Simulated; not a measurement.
These are the program with frozen-core CCSD(T)/def2-TZVPP // CAM-B3LYP-D3(BJ)/def2-SVP values and carry that method's errors.

Input:
```yaml
crystal:
  periodic: [false, false, false]
  atoms:
    - { symbol: B, position_ang: [0.122664, 1.616797, 0.376197] }
    - { symbol: Sb, position_ang: [1.582822, -0.118944, -0.004773] }
    - { symbol: B, position_ang: [-0.122438, -1.611074, -0.399653] }
    - { symbol: Sb, position_ang: [-1.582961, 0.114448, 0.02434] }
    - { symbol: H, position_ang: [0.175763, 2.44734, -0.499259] }
    - { symbol: H, position_ang: [0.162417, 2.014244, 1.515278] }
    - { symbol: H, position_ang: [2.641712, -0.502889, 1.256097] }
    - { symbol: H, position_ang: [2.705509, 0.095166, -1.250449] }
    - { symbol: H, position_ang: [-0.158468, -1.954728, -1.556967] }
    - { symbol: H, position_ang: [-0.178942, -2.481175, 0.435102] }
    - { symbol: H, position_ang: [-2.663352, -0.111616, 1.305106] }
    - { symbol: H, position_ang: [-2.684729, 0.492433, -1.201018] }
basis:
  gaussian: { orbitals: def2-TZVPP }
correlation:
  method: ccsd_t
```

Output:

```
Functional definition: HF
1890 factors; integrals over basis functions are off by at most 1.3e-3 eV
mean field evaluation 1: about -14486.4917 eV, gradient 2.6e1 eV
mean field evaluation 2: about -14486.7224 eV, gradient 2.6e1 eV
mean field evaluation 4: about -14489.5093 eV, gradient 4.1e0 eV
mean field evaluation 8: about -14489.5672 eV, gradient 2.4e-1 eV
mean field evaluation 16: about -14488.8481 eV, gradient 1.3e1 eV
mean field -14489.56738977 eV, -532.4817801925 hartree, gradient 3.4e-6 eV, S^2 0.000000; 0 other end points of the search recorded, 0 dependent functions left out
10 core orbitals not correlated
reference -14489.56738977 eV, -532.4817801925 hartree; 22, 22 occupied and 242, 242 virtual orbitals, 1890 factors
second order -26.55082429 eV of doubles, -0.00000000 eV of singles
cycle   1  -26.41604032 eV  change    1.3e-1 eV  update   1.2e-1
cycle   2  -27.17000614 eV  change   -7.5e-1 eV  update   3.4e-2
cycle   3  -27.26061390 eV  change   -9.1e-2 eV  update   1.5e-2
cycle   4  -27.24481149 eV  change    1.6e-2 eV  update   3.5e-3
cycle   5  -27.24473356 eV  change    7.8e-5 eV  update   1.3e-3
cycle   6  -27.24484332 eV  change   -1.1e-4 eV  update   3.4e-4
cycle   7  -27.24452251 eV  change    3.2e-4 eV  update   1.1e-4
cycle   8  -27.24453107 eV  change   -8.6e-6 eV  update   3.6e-5
perturbative correction -0.95675282 eV, -0.0351600176 hartree
Total energy: -14517.76867366 eV, -533.5181582600 hartree
```

Cost: around 22 core-minutes (rough).
